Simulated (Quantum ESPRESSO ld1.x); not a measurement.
Q: All-electron atom: Np V in [Rn] 5f3. Method: Dirac Kohn-Sham, revPBE, spin-unpolarised, spherical densities, point nucleus; open shells fill j = l - 1/2 first; computed with ld1.x of Quantum ESPRESSO 7.5. Some entries of the table are withheld. Estimate them.

orbital,occ.,eigenvalue (eV),<r^2> (bohr^2),<r> (bohr)
1s1/2,2,-118980,0.0002533,(1)
2s1/2,2,-22343.3,0.003728,0.05554
2p1/2,2,-21545.6,0.002565,0.04493
2p3/2,4,-17503.7,0.003729,0.05531
3s1/2,2,-5689.85,0.02413,0.1447
3p1/2,2,-5328.96,(2),0.1359
3p3/2,4,-4394.90,(3),0.1546
3d3/2,4,-3829.20,0.02082,0.1332
3d5/2,6,-3640.98,0.02244,0.1387
4s1/2,2,-1489.06,0.1117,0.3143
4p1/2,2,(4),0.1113,0.3125
4p3/2,4,(5),0.1386,0.3493
4d3/2,4,-823.825,0.1376,0.3456
4d5/2,6,-778.971,0.1463,0.3565
4f5/2,6,-440.401,0.1391,(6)
4f7/2,8,-428.601,0.1434,(7)
5s1/2,2,-363.181,0.4768,0.6531
5p1/2,2,-299.547,(8),0.6786
5p3/2,4,-240.767,(9),0.7572
5d3/2,4,-147.796,0.8083,0.8440
5d5/2,6,-139.010,0.8616,0.8713
6s1/2,2,-86.3932,2.223,1.413
6p1/2,2,(10),2.703,1.555
6p3/2,4,(11),3.420,1.751
5f5/2,3,-41.6083,1.906,1.266
5f7/2,0,-40.5095,1.986,1.292

A: 
(1) 1s1/2 <r> (bohr): 0.01342
(2) 3p1/2 <r^2> (bohr^2): 0.02167
(3) 3p3/2 <r^2> (bohr^2): 0.02778
(4) 4p1/2 eigenvalue (eV): -1326.24
(5) 4p3/2 eigenvalue (eV): -1081.38
(6) 4f5/2 <r> (bohr): 0.3448
(7) 4f7/2 <r> (bohr): 0.3502
(8) 5p1/2 <r^2> (bohr^2): 0.5171
(9) 5p3/2 <r^2> (bohr^2): 0.6433
(10) 6p1/2 eigenvalue (eV): -67.2510
(11) 6p3/2 eigenvalue (eV): -56.6269

Run time: the calculation behind this took 0.99 s (wall time) on one thread (processor not recorded).
